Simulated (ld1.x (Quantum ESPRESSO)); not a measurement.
# LDA (PZ) PAW dataset for americium (Am), fully relativistic all-electron reference.

The input file (ld1.x (Quantum ESPRESSO) 7.5):

```
&input
   title='Am', zed=95., rel=2, dft='PZ', iswitch=3,
   config='[Rn] 5f7 6d0 7s0.5 7p0', rel_dist='average',
   nld=7, rlderiv=3.90, eminld=-6.0, emaxld=5.0, deld=0.02
 /
 &inputp
   pseudotype=3, lpaw=.true., tm=.true., lloc=-2, rcloc=2.85,
   nlcc=.true., new_core_ps=.true.,
   which_augfun='BESSEL', rmatch_augfun=1.45,
   file_pseudopw='Am.UPF', file_wfcaegen='ae.wfc', file_wfcncgen='nc.wfc', file_beta='beta', file_chi='chi', file_wfcusgen='us.wfc'
 /
8
6S  1  0   2.00   0.00  1.75  2.10  0.0
7S  2  0   0.50   0.00  1.75  2.10  0.0
6P  2  1   6.00   0.00  2.20  2.50  0.0
7P  3  1   0.00   0.00  2.20  2.50  0.0
6D  3  2   0.00   0.00  2.75  3.60  0.0
6D  3  2   0.00   2.05  2.75  3.60  0.0
5F  4  3   7.00   0.00  1.30  1.75  0.0
5F  4  3   0.00  -0.20  1.30  1.75  0.0
 &test
   configts(1)='5f7 6s2 6p6 6d0 7s0.5 7p0'
 /
```

Command:

```bash
ld1.x < Am.in > Am.out
```

Output (shortened: banner, matrices, multipoles, cross overlaps and the repeated all-electron block are left out):

```
Program LD1 v.7.5
     --------------------------- All-electron run ----------------------------

     Am
     dirac relativistic calculation

     atomic number is 95.00
     dft =PZ   lsd =0 sic =0 latt =0  beta=0.20 tr2=1.0E-14
     Exchange-correlation= PZ
                           (   1   1   0   0   0   0   0)
     mesh =1293 r(mesh) =  99.09937 a.u. xmin = -7.00 dx = 0.01250
     1 Ry =  13.60569312 eV, c = 137.03599908

     n l j   nl                  e(Ry)          e(Ha)          e(eV)
     Spin orbit split results
     1 0 0.5 1S 1( 2.00)     -9206.0747     -4603.0373   -125255.0269
     2 0 0.5 2S 1( 2.00)     -1741.0586      -870.5293    -23688.3089
     2 1 0.5 2P 1( 2.00)     -1680.4257      -840.2129    -22863.3564
     2 1 1.5 2P 1( 4.00)     -1350.0944      -675.0472    -18368.9705
     3 0 0.5 3S 1( 2.00)      -444.4261      -222.2131     -6046.7257
     3 1 0.5 3P 1( 2.00)      -416.9092      -208.4546     -5672.3391
     3 1 1.5 3P 1( 4.00)      -340.1524      -170.0762     -4628.0093
     4 0 0.5 4S 1( 2.00)      -115.7435       -57.8717     -1574.7705
     4 1 0.5 4P 1( 2.00)      -103.2502       -51.6251     -1404.7910
     4 1 1.5 4P 1( 4.00)       -82.8944       -41.4472     -1127.8361
     3 2 1.5 3D 1( 4.00)      -297.1935      -148.5967     -4043.5233
     3 2 2.5 3D 1( 6.00)      -281.9107      -140.9554     -3835.5906
     5 0 0.5 5S 1( 2.00)       -26.5637       -13.2819      -361.4176
     5 1 0.5 5P 1( 2.00)       -21.5891       -10.7945      -293.7345
     5 1 1.5 5P 1( 4.00)       -16.5505        -8.2752      -225.1807
     4 2 1.5 4D 1( 4.00)       -63.1913       -31.5957      -859.7616
     4 2 2.5 4D 1( 6.00)       -59.4910       -29.7455      -809.4167
     6 0 0.5 6S 1( 2.00)        -4.4649        -2.2325       -60.7487
     5 2 1.5 5D 1( 4.00)        -9.3045        -4.6523      -126.5948
     5 2 2.5 5D 1( 6.00)        -8.5562        -4.2781      -116.4135
     4 3 2.5 4F 1( 6.00)       -33.5285       -16.7643      -456.1787
     4 3 3.5 4F 1( 8.00)       -32.5374       -16.2687      -442.6941
     6 1 0.5 6P 1( 2.00)        -3.0251        -1.5125       -41.1582
     6 1 1.5 6P 1( 4.00)        -2.2372        -1.1186       -30.4392
     5 3 2.5 5F 1( 3.00)        -0.9630        -0.4815       -13.1026
     5 3 3.5 5F 1( 4.00)        -0.8771        -0.4385       -11.9335
     6 2 1.5 6D 1( 0.00)        -0.7746        -0.3873       -10.5384
     6 2 2.5 6D 1( 0.00)        -0.7282        -0.3641        -9.9082
     7 0 0.5 7S 1( 0.50)        -0.8934        -0.4467       -12.1549
     7 1 0.5 7P 1( 0.00)        -0.6229        -0.3114        -8.4749
     7 1 1.5 7P 1( 0.00)        -0.5311        -0.2655        -7.2254
     Averaged results
     1 0     1S 1( 2.00)     -9206.0747     -4603.0373   -125255.0269
     2 0     2S 1( 2.00)     -1741.0586      -870.5293    -23688.3089
     2 1     2P 1( 6.00)     -1460.2049      -730.1024    -19867.0992
     3 0     3S 1( 2.00)      -444.4261      -222.2131     -6046.7257
     3 1     3P 1( 6.00)      -365.7380      -182.8690     -4976.1193
     4 0     4S 1( 2.00)      -115.7435       -57.8717     -1574.7705
     4 1     4P 1( 6.00)       -89.6797       -44.8398     -1220.1544
     3 2     3D 1(10.00)      -288.0238      -144.0119     -3918.7637
     5 0     5S 1( 2.00)       -26.5637       -13.2819      -361.4176
     5 1     5P 1( 6.00)       -18.2300        -9.1150      -248.0320
     4 2     4D 1(10.00)       -60.9711       -30.4856      -829.5547
     6 0     6S 1( 2.00)        -4.4649        -2.2325       -60.7487
     5 2     5D 1(10.00)        -8.8556        -4.4278      -120.4860
     4 3     4F 1(14.00)       -32.9622       -16.4811      -448.4732
     6 1     6P 1( 6.00)        -2.4998        -1.2499       -34.0122
     5 3     5F 1( 7.00)        -0.9139        -0.4570       -12.4346
     6 2     6D 1( 0.00)        -0.7468        -0.3734       -10.1603
     7 0     7S 1( 0.50)        -0.8934        -0.4467       -12.1549
     7 1     7P 1( 0.00)        -0.5617        -0.2808        -7.6419

     final scf error:  6.1E-15 reached in  32 iterations

     Etot =  -61010.745117 Ry,  -30505.372559 Ha, -830093.475272 eV

     Ekin =   76292.061893 Ry,   38146.030947 Ha, 1038006.381839 eV
     Encl = -158909.485707 Ry,  -79454.742854 Ha,-2162073.696863 eV
     Eh   =   22592.876614 Ry,   11296.438307 Ha,  307391.745975 eV
     Exc  =    -986.197917 Ry,    -493.098959 Ha,  -13417.906224 eV

     normalization and overlap integrals

     s(1S/1S) =  1.000000  <r> =   0.0130  <r2> =    0.0002  r(max) =   0.0076
     s(2S/2S) =  1.000000  <r> =   0.0537  <r2> =    0.0035  r(max) =   0.0460
     s(2P/2P) =  1.000000  <r> =   0.0433  <r2> =    0.0024  r(max) =   0.0332
     s(2P/2P) =  1.000000  <r> =   0.0540  <r2> =    0.0036  r(max) =   0.0422
     s(3S/3S) =  1.000000  <r> =   0.1402  <r2> =    0.0227  r(max) =   0.1298
     s(3P/3P) =  1.000000  <r> =   0.1314  <r2> =    0.0203  r(max) =   0.1205
     s(3P/3P) =  1.000000  <r> =   0.1506  <r2> =    0.0264  r(max) =   0.1382
     s(4S/4S) =  1.000000  <r> =   0.3038  <r2> =    0.1044  r(max) =   0.2890
     s(4P/4P) =  1.000000  <r> =   0.3016  <r2> =    0.1037  r(max) =   0.2854
     s(4P/4P) =  1.000000  <r> =   0.3391  <r2> =    0.1306  r(max) =   0.3194
     s(3D/3D) =  1.000000  <r> =   0.1296  <r2> =    0.0197  r(max) =   0.1076
     s(3D/3D) =  1.000000  <r> =   0.1351  <r2> =    0.0213  r(max) =   0.1118
     s(5S/5S) =  1.000000  <r> =   0.6261  <r2> =    0.4385  r(max) =   0.5967
     s(5P/5P) =  1.000000  <r> =   0.6488  <r2> =    0.4731  r(max) =   0.6118
     s(5P/5P) =  1.000000  <r> =   0.7292  <r2> =    0.5972  r(max) =   0.6846
     s(4D/4D) =  1.000000  <r> =   0.3343  <r2> =    0.1288  r(max) =   0.3076
     s(4D/4D) =  1.000000  <r> =   0.3454  <r2> =    0.1372  r(max) =   0.3194
     s(6S/6S) =  1.000000  <r> =   1.3874  <r2> =    2.1527  r(max) =   1.2632
     s(5D/5D) =  1.000000  <r> =   0.8092  <r2> =    0.7441  r(max) =   0.7380
     s(5D/5D) =  1.000000  <r> =   0.8375  <r2> =    0.7972  r(max) =   0.7566
     s(4F/4F) =  1.000000  <r> =   0.3314  <r2> =    0.1283  r(max) =   0.2681
     s(4F/4F) =  1.000000  <r> =   0.3368  <r2> =    0.1323  r(max) =   0.2715
     s(6P/6P) =  1.000000  <r> =   1.5542  <r2> =    2.7201  r(max) =   1.3787
     s(6P/6P) =  1.000000  <r> =   1.8139  <r2> =    3.7107  r(max) =   1.5819
     s(5F/5F) =  1.000000  <r> =   1.3152  <r2> =    2.1664  r(max) =   0.9475
     s(5F/5F) =  1.000000  <r> =   1.3656  <r2> =    2.3544  r(max) =   0.9715
     s(6D/6D) =  1.000000  <r> =   2.7940  <r2> =    9.0605  r(max) =   2.2448
     s(6D/6D) =  1.000000  <r> =   2.9348  <r2> =    9.9855  r(max) =   2.3599
     s(7S/7S) =  1.000000  <r> =   3.5375  <r2> =   13.9654  r(max) =   3.1460
     s(7P/7P) =  1.000000  <r> =   4.2573  <r2> =   20.2728  r(max) =   3.7948
     s(7P/7P) =  1.000000  <r> =   4.8222  <r2> =   25.9661  r(max) =   4.3541

     ------------------------ End of All-electron run ------------------------

     --------------------- Generating PAW atomic setup --------------------

      Generating local potential from pseudized AE potential:
      Matching radius rcloc =   2.8500
      Enforcing V''(0)=0 (lloc=-2)

      Local pseudo, rcloc= 2.847 Estimated cut-off energy=     3.88 Ry

      Computing core charge for nlcc:

       r > 0.98 : true rho core
      Core charge pseudized with two Bessel functions
      Integrated core pseudo-charge :  29.76

     Fully relativistic calculation: |psi|^2

     Wfc 6S LC norm =  0.99966959 SC norm =  0.00033040 missing  0.00000000
     Speed at rcutus      0.562 a.u.,  v/c =  0.004101,  (v/c)^2 = -0.00001682

     Wfc 7S LC norm =  0.99995004 SC norm =  0.00004861 missing  0.00000135
     Speed at rcutus      0.493 a.u.,  v/c =  0.003596,  (v/c)^2 =  0.00001293

     Wfc 6P LC norm =  0.99973877 SC norm =  0.00026122 missing  0.00000000
     Speed at rcutus      0.344 a.u.,  v/c =  0.002512,  (v/c)^2 = -0.00000631

     Wfc 6P LC norm =  0.99980951 SC norm =  0.00019044 missing  0.00000005
     Speed at rcutus      0.165 a.u.,  v/c =  0.001206,  (v/c)^2 = -0.00000145

     Wfc 7P LC norm =  0.99996532 SC norm =  0.00003446 missing  0.00000023
     Speed at rcutus      0.409 a.u.,  v/c =  0.002987,  (v/c)^2 =  0.00000892

     Wfc 7P LC norm =  0.99997153 SC norm =  0.00002570 missing  0.00000277
     Speed at rcutus      0.197 a.u.,  v/c =  0.001436,  (v/c)^2 =  0.00000206

     Wfc 6D LC norm =  0.99992530 SC norm =  0.00007465 missing  0.00000005
     Speed at rcutus      0.310 a.u.,  v/c =  0.002266,  (v/c)^2 =  0.00000513

     Wfc 6D LC norm =  0.99993316 SC norm =  0.00006516 missing  0.00000168
     Speed at rcutus      0.341 a.u.,  v/c =  0.002492,  (v/c)^2 =  0.00000621

     Wfc 5F LC norm =  0.99963061 SC norm =  0.00036939 missing  0.00000000
     Speed at rcutus      1.021 a.u.,  v/c =  0.007453,  (v/c)^2 =  0.00005554

     Wfc 5F LC norm =  0.99965151 SC norm =  0.00034838 missing  0.00000011
     Speed at rcutus      1.061 a.u.,  v/c =  0.007740,  (v/c)^2 =  0.00005990
      Wfc-us  6S rcutus= 2.109  Estimated cut-off energy=    12.35 Ry
      Wfc-us  7S rcutus= 2.109  Estimated cut-off energy=    24.50 Ry
      Wfc-us  6P rcutus= 2.512  Estimated cut-off energy=    13.72 Ry
      Wfc-us  6P rcutus= 2.512  Estimated cut-off energy=    13.27 Ry
      Wfc-us  7P rcutus= 2.512  Estimated cut-off energy=    25.53 Ry
      Wfc-us  7P rcutus= 2.512  Estimated cut-off energy=    23.48 Ry
      Wfc-us  6D rcutus= 3.565  Estimated cut-off energy=     9.22 Ry
      Wfc-us  6D rcutus= 3.565  Estimated cut-off energy=     9.17 Ry
      Wfc-us  6D rcutus= 3.565  Estimated cut-off energy=    10.07 Ry
      Wfc-us  6D rcutus= 3.565  Estimated cut-off energy=     9.82 Ry
      Wfc-us  5F rcutus= 1.770  Estimated cut-off energy=    50.72 Ry
      Wfc-us  5F rcutus= 1.770  Estimated cut-off energy=    50.58 Ry
      Wfc-us  5F rcutus= 1.770  Estimated cut-off energy=    60.09 Ry
      Wfc-us  5F rcutus= 1.770  Estimated cut-off energy=    57.42 Ry

     Required augmentation: BESSEL   radius:    1.450000
     Suggested rho cutoff for augmentation:  71.78 Ry

     Estimated PAW energy =-1124.206798 Ryd

     ------------------- End of pseudopotential generation -------------------

     Computing logarithmic derivative in   3.91530
     Computing logarithmic derivative in   3.91530
     Computing the partial wave expansion
     R is outside the sphere for l=    0 j= 0.50
     R is outside the sphere for l=    0 j= 0.50
     R is outside the sphere for l=    1 j= 0.50
     R is outside the sphere for l=    1 j= 0.50
     R is outside the sphere for l=    1 j= 1.50
     R is outside the sphere for l=    1 j= 1.50
     R is outside the sphere for l=    2 j= 1.50
     R is outside the sphere for l=    2 j= 1.50
     R is outside the sphere for l=    2 j= 2.50
     R is outside the sphere for l=    2 j= 2.50
     R is outside the sphere for l=    3 j= 2.50
     R is outside the sphere for l=    3 j= 2.50
     R is outside the sphere for l=    3 j= 3.50
     R is outside the sphere for l=    3 j= 3.50

     ---------------------- Testing the pseudopotential ----------------------

     Am
     dirac relativistic calculation

     atomic number is 95.00   valence charge is 17.00
     dft = SLA  PZ   NOGX NOGC   lsd =0 sic =0 latt =0  beta=0.20 tr2=1.0E-14
     mesh =1293 r(mesh) =  99.09937 xmin = -7.00 dx = 0.01250

     n l  j  nl             e AE (Ry)       e PS (Ry)    De AE-PS (Ry)
     4 3 2.5 5F   1( 3.00)       -0.96303       -0.96303        0.00000
     4 3 3.5 5F   1( 4.00)       -0.87710       -0.87710        0.00000
     1 0 0.5 6S   1( 2.00)       -4.46495       -4.46495        0.00000
     2 1 0.5 6P   1( 2.00)       -3.02507       -3.02507        0.00000
     2 1 1.5 6P   1( 4.00)       -2.23724       -2.23724        0.00000
     3 2 1.5 6D   1( 0.00)       -0.77456       -0.77456        0.00000
     3 2 2.5 6D   1( 0.00)       -0.72824       -0.72824        0.00000
     2 0 0.5 7S   1( 0.50)       -0.89337       -0.89337        0.00000
     3 1 0.5 7P   1( 0.00)       -0.62289       -0.62289       -0.00000
     3 1 1.5 7P   1( 0.00)       -0.53106       -0.53106       -0.00000

     eps = 2.2E-16  iter =  4

     Etot =  -61010.745117 Ry,  -30505.372559 Ha, -830093.475272 eV
     Etotps = -1124.206798 Ry,    -562.103399 Ha,  -15295.612704 eV

     Ekin =     356.185385 Ry,     178.092693 Ha,    4846.149047 eV
     Encl =    -634.458845 Ry,    -317.229423 Ha,   -8632.252350 eV
     Ehrt =     140.264579 Ry,      70.132290 Ha,    1908.396823 eV
     Ecxc =    -986.197917 Ry,    -493.098959 Ha,  -13417.906224 eV
     (Ecc =     -93.847048 Ry,     -46.923524 Ha,   -1276.854131 eV)

     ---------------------- End of pseudopotential test ----------------------
```

Generation and configuration tests took about 4.1 s on one core of a shared server CPU.
